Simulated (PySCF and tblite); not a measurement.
The numbers below are computed, except where a source is named.
¹⁹F shifts (ppm against CFCl3, high frequency positive) of molecules with one F atom, averaged over conformers at 298.15 K: GIAO PBE0/pcSseg-1 on GFN2-xTB geometries, unscaled (PySCF, tblite).

**Question.** Order them from the most to the least shielded.
A. C[C@@]1(F)CCOC1 (F bonded to C that bears C, C, C, F)
B. NCc1cccc(F)c1 (F bonded to C that bears C, C, F)
C. C[Si](C)(C)CF (F bonded to C that bears F, Si, H, H)
D. C#C/C=C\O/C=C/F (F bonded to C that bears C, F, H)
E. N#CC1(F)C[SiH2]C1 (F bonded to C that bears C, C, C, F)

**Answer.** C (-309 ppm), D (-188 ppm), A (-167 ppm), E (-140 ppm), B (-116 ppm).

Absolute values at such a level can be off by tens of ppm, and so can differences between unlike surroundings.

For scale, the study of C[Si](C)(C)CF took 19 s on 1 thread of Arm Neoverse V1 (shared host) (rough), launched as `OMP_NUM_THREADS=1 python ens_run.py task.json out`.
